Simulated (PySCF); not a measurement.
ClFH8N2Si3, SMILES [Si](N[SiH3])(Cl)(N[SiH3])F. Heavy atoms are numbered as in [F:1][Si:2]([Cl:3])([NH:4][SiH3:5])[NH:6][SiH3:7]. Hydrogens are named by the atom that carries them.

The structure is a stationary point at PBE0-D3(BJ)/def2-SVP. The values are those of a single conformer.

Method: PBE/def2-TZVP (PySCF).

ESP charges are fitted to the potential on shells at 1.4 to 2.0 van der Waals radii. Atomic charges (e), one atom of each kind:

| atom | Löwdin | ESP fit | IAO | meta-Löwdin |
|---|---|---|---|---|
| F1 | 0.04 | -0.19 | -0.52 | -0.48 |
| Si2 | -0.43 | 0.52 | 1.43 | 1.26 |
| Cl3 | 0.28 | -0.12 | -0.31 | -0.29 |
| N4 (NH) | -0.18 | -0.57 | -0.93 | -0.79 |
| Si5 (SiH3) | 0.15 | 0.23 | 0.70 | 0.56 |
| H on N4 | 0.19 | 0.36 | 0.29 | 0.26 |
| H on Si5 | -0.04 | -0.05 | -0.12 | -0.09 |

**Question.** Give the Mayer and Wiberg (Löwdin basis) orders of the bonds. (An estimate is asked for; the answer gives what the named calculation found.)

**Answer.** 
| bond | Mayer | Wiberg |
|---|---|---|
| F1–Si2 | 1.15 | 1.68 |
| Si2–Cl3 | 1.14 | 1.76 |
| Si2–N4 | 1.20 | 1.45 |
| N4–Si5 | 1.08 | 1.38 |
| Si2–N6 | 1.19 | 1.44 |
| N6–Si7 | 1.09 | 1.38 |
